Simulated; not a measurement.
Reaction (formal exchange of groups at the Se–C bond): `[CH3][Zn][Se]C(F)(F)F` + `CC(C)Cc1ccccc1` → `[CH3][Zn][Se]C(C)C` + `FC(F)(F)Cc1ccccc1`

Computed with an electronic-structure code on PBE0-D4/def2-TZVP structures; ΔE is electronic, products minus reactants. CCSD(T)/CBS is the MP2 limit (def2-TZVPP, def2-QZVPP) plus CCSD(T) − MP2 in def2-TZVPP, frozen cores. Functionals use def2-TZVPP. For Se outer-core shells are correlated without core-valence functions, which leaves a few kJ/mol of doubt a bond. Scalar relativity is left out up to krypton. Each species was taken in one conformer, which may not be the lowest.

`[CH3][Zn][Se]C(F)(F)F`:

```xyz
10

C     0.819   -2.259    0.441
Zn   -0.009   -0.801   -0.523
Se   -1.013    0.905   -1.737
C    -0.743    2.201   -0.295
F    -1.874    2.478    0.351
F    -0.262    3.350   -0.763
F     0.133    1.754    0.633
H     0.075   -2.801    1.027
H     1.293   -2.956   -0.253
H     1.582   -1.871    1.118
```

`CC(C)Cc1ccccc1`:

```xyz
24

C    -0.301   -2.331    2.084
C    -0.249   -1.476    0.828
C     0.776   -2.013   -0.158
C     0.029   -0.013    1.193
C    -0.046    0.927    0.026
C    -1.280    1.287   -0.511
C    -1.363    2.127   -1.609
C    -0.208    2.627   -2.193
C     1.027    2.281   -1.667
C     1.103    1.439   -0.567
H    -1.060   -1.971    2.783
H     0.663   -2.315    2.603
H    -0.529   -3.373    1.845
H    -1.235   -1.512    0.346
H     0.802   -1.421   -1.075
H     1.779   -1.995    0.281
H     0.552   -3.048   -0.429
H     1.020    0.052    1.654
H    -0.693    0.299    1.956
H    -2.189    0.905   -0.056
H    -2.334    2.397   -2.009
H    -0.271    3.286   -3.051
H     1.935    2.669   -2.113
H     2.073    1.172   -0.160
```

`[CH3][Zn][Se]C(C)C`:

Cartesian coordinates in Å:
```
C 2.193 -2.391 0.728
Zn 0.449 -1.822 0.096
Se -1.621 -1.167 -0.657
C -1.386 0.797 -0.487
C -0.304 1.321 -1.408
C -1.177 1.222 0.952
H 2.296 -3.475 0.640
H 2.331 -2.119 1.777
H 2.987 -1.924 0.142
H -2.358 1.163 -0.830
H -0.283 2.417 -1.383
H -0.464 1.003 -2.438
H 0.683 0.966 -1.096
H -0.214 0.864 1.331
H -1.958 0.831 1.605
H -1.175 2.315 1.029
```

`FC(F)(F)Cc1ccccc1`:

```xyz
18

F     2.176   -0.173   -1.790
C     1.025   -0.729   -2.187
F     0.312    0.225   -2.797
F     1.330   -1.650   -3.114
C     0.271   -1.358   -1.039
C    -0.100   -0.378    0.035
C     0.765   -0.132    1.096
C     0.432    0.786    2.079
C    -0.773    1.470    2.012
C    -1.642    1.230    0.958
C    -1.306    0.311   -0.023
H     0.909   -2.152   -0.645
H    -0.616   -1.826   -1.469
H     1.709   -0.663    1.151
H     1.115    0.967    2.901
H    -1.035    2.187    2.781
H    -2.586    1.759    0.900
H    -1.987    0.127   -0.847
```

Is it downhill or uphill in electronic energy at CCSD(T)/CBS, and by how much? (An estimate is asked.)

The program gave: Downhill: ΔE = -34.0 kJ/mol.

What do these levels give: B97M-V, r2SCAN0-D4, BHLYP-D4, ωB97X-V, ωB97M-V, PBE-QIDH, PBE, BLYP, r2SCAN, MP2/def2-TZVPP, SCS-MP2/def2-TZVPP, SCS-MP2/def2-QZVPP? (An estimate is asked.)

Computed: B97M-V -28.9, r2SCAN0-D4 -31.8, BHLYP-D4 -34.0, ωB97X-V -28.2, ωB97M-V -27.6, PBE-QIDH -34.2, PBE -26.3, BLYP -26.5, r2SCAN -29.7, MP2/def2-TZVPP -36.3, SCS-MP2/def2-TZVPP -35.3, SCS-MP2/def2-QZVPP -34.7 kJ/mol.

Largest T1 diagnostic among the species: 0.013.

Leaving LDA and LC-ωPBE aside and taking each functional with its dispersion term where it has one, the values, not all of them listed here, spread over 11.2 kJ/mol, from PBE-QIDH to revPBE-D4. From PBE to PBE0 (25 % exact exchange), in def2-TZVPP and without D4, ΔE moves by −4.0 kJ/mol.

Wall-clock times of runs on species here (10 to 24 atoms): revPBE-D4/def2-TZVPP single point (4 runs), 1.9 to 7.5 s each on 2 to 4 threads, plus one NVIDIA H100 GPU for 3 of the runs; BHLYP-D4/def2-TZVPP single point (4 runs), 1.8 to 17 s each on 2 to 4 threads, plus one NVIDIA H100 GPU for 3 of the runs; B97M-V/def2-TZVPP single point (4 runs), 2.7 to 26 s each on 2 to 4 threads, plus one NVIDIA H100 GPU for 3 of the runs; wB97X-V/def2-TZVPP single point (4 runs), 2.6 to 29 s each on 2 to 4 threads, plus one NVIDIA H100 GPU for 3 of the runs; PBE0-D4/def2-TZVP relaxation (4 runs), 11 s to 3.2 min each on one NVIDIA H100 GPU, with 2 to 4 threads; PBE0-D4/def2-TZVP vibrational analysis, 3.2 min on one NVIDIA H100 GPU, with 2 threads. The processor was AMD EPYC 7R13 (where recorded). Some hosts and some GPUs were shared, so the times are rough. The program was a development build.
